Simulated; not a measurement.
```yaml
crystal:
  periodic: [false, false, false]
  atoms:
    - {symbol: O, position_ang: [-1.503197, 1.846244, 0.771393]}
    - {symbol: Si, position_ang: [-0.011926, 1.187906, 0.472409]}
    - {symbol: C, position_ang: [-0.135314, -0.719249, 0.051949]}
    - {symbol: C, position_ang: [0.701921, -1.171039, -1.138302]}
    - {symbol: Zn, position_ang: [1.039421, 0.780280, -1.639969]}
    - {symbol: H, position_ang: [-1.633046, 2.247112, 1.631435]}
    - {symbol: H, position_ang: [0.801754, 1.392036, 1.720171]}
    - {symbol: H, position_ang: [-1.203390, -0.883528, -0.121570]}
    - {symbol: H, position_ang: [0.145538, -1.238413, 0.976228]}
    - {symbol: H, position_ang: [0.165712, -1.778044, -1.863777]}
    - {symbol: H, position_ang: [1.632537, -1.663315, -0.859967]}
basis:
  gaussian: {orbitals: cc-pVTZ-PP, nuclear_model: gaussian}
total_charge: 1
magnetization: {spin_polarized: true, initial_magnetization: 1}
hamiltonian: {xc: {name: RPBE}, dispersion: d3bj}
scf: {lower_state_search: off}
output: {forces: true}
```

```sh
$ dft run in.yaml --threads 4 --pin off --events-out ev --progress --plain --max-ram 10444MiB
```

(1) How does the program answer? (Best estimate.)

Results:

(1) The calculation gave: The program refused the input.
```
Functional definition: RPBE
Error: <dir> the basis set cc-pVTZ-PP has no functions for O
```
